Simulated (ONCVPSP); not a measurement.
## What the settings do to the ONCV potential of neptunium

Base potential:

* Element: Np
* Generator: ONCVPSP 4.0.1
* Type: optimised norm-conserving Vanderbilt (ONCV)
* Functional: LDA (Perdew-Zunger)
* Relativity: scalar-relativistic
* Frozen core: [Xe] 4f14 5d10
* Valence charge: 15
* Reference configuration: 5f4 6s2 6p6 6d1 7s2
* Partial waves: 6s+7s: rc 2.05 bohr, ncon 4, nbas 8, qcut 5.6 1/bohr, 2 projectors; 6p: rc 2.45 bohr, ncon 4, nbas 9, qcut 5.4 1/bohr, 1 projector; 6d: rc 2.75 bohr, ncon 5, nbas 8, qcut 3.3 1/bohr, 3 projectors, debl 1 Ha; 5f: rc 1.60 bohr, ncon 3, nbas 8, qcut 10.3 1/bohr, 2 projectors, debl 0.5 Ha
* Local potential: polynomial inside 1.00 bohr (lpopt 5, dvloc0 0 Ha)
* Core correction: polynomial model core, fcfact 0.55

Cutoffs, loose and tight: the cutoffs (Ha) at which the residual kinetic energy of the hardest occupied pseudo-wave falls to 1 and 0.1 mHa per electron. They do not see the model core or the augmentation charge, which bear on the density cutoff. Test errors are all-electron minus pseudo excitation energies from the reference, over the configurations 5f4 6s2 6p6 6d1 7s1; 5f4 6s2 6p6 6d1 7s0; 5f4 6s2 6p6 6d0 7s0; 5f4 6s2 6p5 6d1 7s2. A dash means not determined; rows that change the core or the reference have their own tests. The largest error is taken over the tests solved by every variant that gives reliable tests at all: 5f4 6s2 6p5 6d1 7s2; 5f4 6s2 6p6 6d1 7s0; 5f4 6s2 6p6 6d1 7s1.

A true bound ghost makes a file unfit for plane-wave use even where its test errors are small: the radial tests pick states by their node count and pass the ghost by.

```csv
change,outcome,"cutoff, loose","cutoff, tight",bound ghosts,GHOST(+) flags above zero,largest test error (meV)
base,generated,41 Ha,46 Ha,"s, p","s, d, f",-51
"d: ncon 4, nbas 7",generated,41 Ha,46 Ha,"s, p","s, d, f",-50
s: rc 3.02,generated,41 Ha,46 Ha,"s, p","d, f",-51
f: debl 0.6,generated,41 Ha,46 Ha,"s, p","s, d, f",-51
"all radii but the core radius scaled by about 0.80 (s 1.64, p 1.96, d 2.20, f 1.28 bohr); local potential polynomial inside 0.80 bohr (lpopt 5, dvloc0 0 Ha)","failed: ERROR pspot: first pseudo wave function has node, program will stop",–,–,–,–,–
"core correction Teter function, fcfact 2.75, rcfact 1.25",generated,41 Ha,46 Ha,"s, p","s, d, f",-47
"local potential polynomial inside 1.00 bohr (lpopt 5, dvloc0 5.5 Ha)",generated,41 Ha,46 Ha,"s, p",d,-52
f: nbas 7,generated,41 Ha,46 Ha,"s, p","s, d, f",-51
```

(1) What comes out with this change to the base: reference 5f4 6s2 6p6 6d2 7s1?

(2) What comes out with this change to the base: local potential polynomial inside 1.55 bohr (lpopt 2, dvloc0 4 Ha)?

(3) What comes out with this change to the base: f: rc 1.88?

## Answers

(1) outcome: generated; cutoff, loose: 41 Ha; cutoff, tight: 46 Ha; bound ghosts: s, p; GHOST(+) flags above zero: s, d, f; largest test error (meV): -89.

(2) outcome: generated; cutoff, loose: 41 Ha; cutoff, tight: 46 Ha; bound ghosts: none; GHOST(+) flags above zero: s; largest test error (meV): -50.

(3) outcome: generated; cutoff, loose: 37 Ha; cutoff, tight: 42 Ha; bound ghosts: s, p; GHOST(+) flags above zero: s, d, f; largest test error (meV): -50.

Run times: 11 timed runs behind this (1 unconverged or failed) lasted 0.23 to 5.4 s of wall time each (median 5 s), on one thread (processor not recorded).
